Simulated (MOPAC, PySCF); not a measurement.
[Au(CNH)(CH3)], neutral singlet in the gas phase. 

Cartesian coordinates (Å):
```xyz
8

Au     0.0516     0.1362     0.0923
N      0.5487     2.9510     1.4302
C      0.3627     1.8974     0.9295
H      0.7075     3.8525     1.8583
C     -0.2730    -1.7004    -0.7810
H     -0.3222    -2.5039    -0.0161
H      0.5428    -1.9559    -1.4897
H     -1.2290    -1.7109    -1.3461
```
Charge 0, multiplicity 1.

All levels are single points at this geometry (PBE-D3(BJ)/def2-SVP); Pople sets use spherical d functions. Orbital energies aren't observables, and empty levels follow the basis.

```json
[
 {"level": "B3LYP-D3(BJ)/def2-TZVP in PySCF", "HOMO (eV)": "-6.59", "LUMO (eV)": "-1.33", "gap (eV)": "5.25", "dipole (D)": "5.80", "vertical IE, Delta-SCF (eV)": "–"},
 {"level": "PBE-D3(BJ)/def2-TZVP in PySCF", "HOMO (eV)": "-5.80", "LUMO (eV)": "-2.01", "gap (eV)": "3.79", "dipole (D)": "5.42", "vertical IE, Delta-SCF (eV)": "–"},
 {"level": "TPSSh-D3(BJ)/def2-TZVP in PySCF", "HOMO (eV)": "-6.16", "LUMO (eV)": "-1.49", "gap (eV)": "4.68", "dipole (D)": "5.67", "vertical IE, Delta-SCF (eV)": "–"},
 {"level": "B3LYP/6-311+G** (LANL2DZ on Au) in PySCF", "HOMO (eV)": "-6.61", "LUMO (eV)": "-1.45", "gap (eV)": "5.16", "dipole (D)": "5.96", "vertical IE, Delta-SCF (eV)": "–"},
 {"level": "B3LYP/6-31G* (LANL2DZ on Au) in PySCF", "HOMO (eV)": "-6.49", "LUMO (eV)": "-1.21", "gap (eV)": "5.27", "dipole (D)": "6.07", "vertical IE, Delta-SCF (eV)": "8.81"},
 {"level": "B3LYP/LANL2DZ in PySCF", "HOMO (eV)": "-6.53", "LUMO (eV)": "-1.36", "gap (eV)": "5.16", "dipole (D)": "6.07", "vertical IE, Delta-SCF (eV)": "–"},
 {"level": "BP86/6-31G* (LANL2DZ on Au) in PySCF", "HOMO (eV)": "-5.87", "LUMO (eV)": "-2.02", "gap (eV)": "3.86", "dipole (D)": "5.70", "vertical IE, Delta-SCF (eV)": "–"},
 {"level": "M06-2X/6-31G* (LANL2DZ on Au) in PySCF", "HOMO (eV)": "-7.57", "LUMO (eV)": "-0.17", "gap (eV)": "7.41", "dipole (D)": "6.55", "vertical IE, Delta-SCF (eV)": "–"},
 {"level": "PBE/6-31G* (LANL2DZ on Au) in PySCF", "HOMO (eV)": "-5.73", "LUMO (eV)": "-1.90", "gap (eV)": "3.83", "dipole (D)": "5.70", "vertical IE, Delta-SCF (eV)": "8.84"},
 {"level": "SVWN5/6-31G* (LANL2DZ on Au) in PySCF", "HOMO (eV)": "-6.02", "LUMO (eV)": "-2.14", "gap (eV)": "3.88", "dipole (D)": "5.62", "vertical IE, Delta-SCF (eV)": "9.18"},
 {"level": "HF/6-31G* (LANL2DZ on Au) in PySCF", "HOMO (eV)": "-8.73", "LUMO (eV)": "1.71", "gap (eV)": "10.44", "dipole (D)": "7.21", "vertical IE, Delta-SCF (eV)": "7.42"},
 {"level": "PM6 in MOPAC", "HOMO (eV)": "-8.63", "LUMO (eV)": "0.23", "gap (eV)": "8.86", "dipole (D)": "6.38", "vertical IE, Delta-SCF (eV)": "–"},
 {"level": "PM7 in MOPAC", "HOMO (eV)": "-8.07", "LUMO (eV)": "1.24", "gap (eV)": "9.30", "dipole (D)": "5.22", "vertical IE, Delta-SCF (eV)": "–"}
]
```
